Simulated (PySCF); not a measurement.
CAuClO, triplet, geometry from GFN2-xTB (such geometries of metal compounds can be far from the true shape) (the multiplicity is a formal guess) (core potentials on Au). Base run: B3LYP/def2-SVP run with PySCF.

PySCF was given this input:
```python
from pyscf import gto, scf, dft

mol = gto.M(
    atom='''
Au   -0.061355   -0.164237   -0.125663
Cl   -0.020097    2.000007   -1.036711
O     0.375340   -1.951087    2.201528
C     0.364330   -0.902782    1.656542
''',
    basis='def2-svp',
    ecp={'Au': 'def2-svp'},
    charge=0,
    spin=2,
    verbose=3,
)

mf = dft.UKS(mol)
mf.xc = 'b3lyp'
mf.kernel()
```

Variants of this job, named by their change:

```tsv
change	basis functions	E (Eh)	HOMO (eV)	dipole (D)
base	78	-709.02439	-5.54	0.35
basis = jorge-DZP-DKH; relativity = spin-free X2C; nucleus = Gaussian (with nucmod='G'; without ecp={'Au': 'def2-svp'})	117	-19556.57540	-5.97	0.77
basis = x2c-TZVPall; relativity = spin-free X2C; nucleus = Gaussian (with nucmod='G'; without ecp={'Au': 'def2-svp'})	180	-19589.90829	-5.76	0.31
basis = jorge-DZP-DKH; relativity = none (without ecp={'Au': 'def2-svp'})	117	-17954.64513	-3.84	2.85
basis = x2c-TZVPall; relativity = spin-free X2C (without ecp={'Au': 'def2-svp'})	180	-19593.09411	-5.76	0.31
basis = ANO-RCC-VDZP; relativity = none (without ecp={'Au': 'def2-svp'})	105	-15925.81663	-4.33	2.03
basis = x2c-TZVPall; relativity = none (without ecp={'Au': 'def2-svp'})	180	-17727.15188	-3.85	1.80
basis = jorge-DZP-DKH; relativity = spin-free X2C (without ecp={'Au': 'def2-svp'})	117	-19559.36066	-5.97	0.77
basis = ANO-RCC-VDZP; relativity = spin-free X2C; nucleus = Gaussian (with nucmod='G'; without ecp={'Au': 'def2-svp'})	105	-19589.30417	-5.74	0.35
basis = ANO-RCC-VDZP; relativity = spin-free X2C (without ecp={'Au': 'def2-svp'})	105	-19593.08381	-5.74	0.35
```

Absolute energies of different levels of theory aren't comparable as measures of quality.

Open shells are given as the SCF converged; they aren't shown to be the lowest states, and a large step between rows can be another state.

Basis sets contracted for a relativistic Hamiltonian are a mismatch without it, so the rows without relativity aren't non-relativistic limits. No row has spin-orbit coupling; sets with core potentials leave out the core electrons.
